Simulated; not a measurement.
cis-Zr(THF)2Cl4 (C₈H₁₆Cl₄O₂Zr). Total charge 0; singlet. Geometry PBE-D4/def2-SVP, basis def2-TZVP.

```xyz
31

C     1.225    1.474   -0.297
C     0.910    2.920    0.064
C     1.396    2.996    1.517
C     0.947    1.654    2.081
C    -1.791   -0.677   -0.328
C    -2.410   -0.824   -1.713
C    -1.938   -2.226   -2.123
C    -0.505   -2.248   -1.610
Cl    0.863   -3.939    1.185
Cl    2.789   -1.261    2.888
Cl   -0.773   -1.118    2.715
Cl    2.578   -1.436   -0.703
O     1.015    0.731    0.942
O    -0.529   -1.408   -0.408
Zr    1.107   -1.572    1.234
H     0.567    1.035   -1.072
H     2.278    1.325   -0.614
H     1.417    3.637   -0.611
H    -0.183    3.111    0.008
H     2.502    3.079    1.550
H     0.972    3.848    2.082
H     1.599    1.246    2.877
H    -0.102    1.657    2.444
H    -1.560    0.365   -0.032
H    -2.404   -1.136    0.474
H    -3.511   -0.717   -1.689
H    -2.006   -0.059   -2.408
H    -2.545   -3.002   -1.613
H    -1.994   -2.409   -3.214
H    -0.138   -3.248   -1.308
H     0.222   -1.798   -2.318
```

| run | HOMO (eV) | LUMO (eV) |
| --- | --- | --- |
| A | -6.69 | -2.51 |
| B | -7.74 | -1.91 |
| C | -7.04 | -2.42 |
| D | -8.04 | -1.74 |

In the def2 sets Zr takes a core potential; there is no spin–orbit coupling. B3LYP takes the VWN-RPA correlation. Single mean-field runs in def2-TZVP are fitted with def2-universal-jkfit.

Task: The runs used B3LYP, PBE, PBE0, r2SCAN. Estimate which is which.

Result: A PBE (0 % exact exchange); B B3LYP (20 % exact exchange); C r2SCAN (0 % exact exchange); D PBE0 (25 % exact exchange). Exact exchange lowers occupied and raises empty levels; among semilocal functionals meta-GGAs tend to open the gap a little, and such runs are hard to tell apart. The gap grows from 4.19 eV (PBE) to 6.31 eV (PBE0).

Time and hardware: 4 timed runs behind this (inputs of 31 atoms) needed 5.5 to 7.5 s of wall time each, on one NVIDIA H100 GPU, with 2 threads of AMD EPYC 7R13. Among them: PBE-D4/def2-TZVP single point, 5.5 s. Launch command: `dft run in.yaml --threads 2 --pin off --events-out ev --progress --plain --max-ram 22528MiB --backend cuda --devices 0, --max-vram 18GiB`. The hosts and some GPUs were shared, so the times are rough. The program was a development build.
